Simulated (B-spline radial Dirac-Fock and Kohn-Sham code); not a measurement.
## Magnetic form factor of the 5f shell of Md⁵⁺

System: the Md⁵⁺ ion in the configuration [Rn] 5f10.

Model: Dirac-Fock densities. Program: a B-spline atomic structure program. ⟨j_K⟩ is the integral of the 5f radial density with the spherical Bessel function j_K(4πsr), s = sin θ/λ.

Hund's rules give S = 2, L = 6, J = 8 for 5f10, so g = 1.250, and the dipole approximation is F = ⟨j0⟩ + C₂⟨j2⟩ with C₂ = (2 − g)/g = 0.600.

```
s (Å⁻¹)     ⟨j0⟩     ⟨j2⟩    ⟨j4⟩    ⟨j6⟩  F (dipole)
      0   1.0000   0.0000  0.0000  0.0000      1.0000
   0.07   0.9614   0.0153  0.0001  0.0000      0.9706
   0.08   0.9499   0.0198  0.0002  0.0000      0.9618
    0.1   0.9229   0.0303  0.0004  0.0000      0.9411
   0.11   0.9076   0.0362  0.0006  0.0000      0.9293
   0.13   0.8734   0.0491  0.0011  0.0000      0.9029
   0.16   0.8149   0.0706  0.0024  0.0001      0.8573
   0.18   0.7721   0.0859  0.0037  0.0001      0.8236
   0.22   0.6801   0.1171  0.0076  0.0004      0.7503
   0.26   0.5842   0.1470  0.0133  0.0008      0.6723
    0.3   0.4890   0.1733  0.0208  0.0017      0.5930
   0.36   0.3559   0.2031  0.0349  0.0041      0.4778
   0.42   0.2415   0.2194  0.0511  0.0079      0.3732
   0.49   0.1367   0.2216  0.0705  0.0142      0.2697
   0.58   0.0463   0.2035  0.0922  0.0249      0.1684
   0.69  -0.0089   0.1625  0.1092  0.0395      0.0886
   0.81  -0.0242   0.1116  0.1140  0.0543      0.0428
   0.95  -0.0135   0.0600  0.1046  0.0664      0.0226
   1.12   0.0090   0.0188  0.0811  0.0714      0.0203
   1.32   0.0266  -0.0021  0.0501  0.0657      0.0254
   1.56   0.0304  -0.0037  0.0211  0.0497      0.0282
```

Radial moments of the shell: ⟨r²⟩ = 1.091, ⟨r⁴⟩ = 2.114, ⟨r⁶⟩ = 6.798 in powers of bohr.

Values without a named source are computed, but for edge energies of neutral atoms, which are taken from tables.
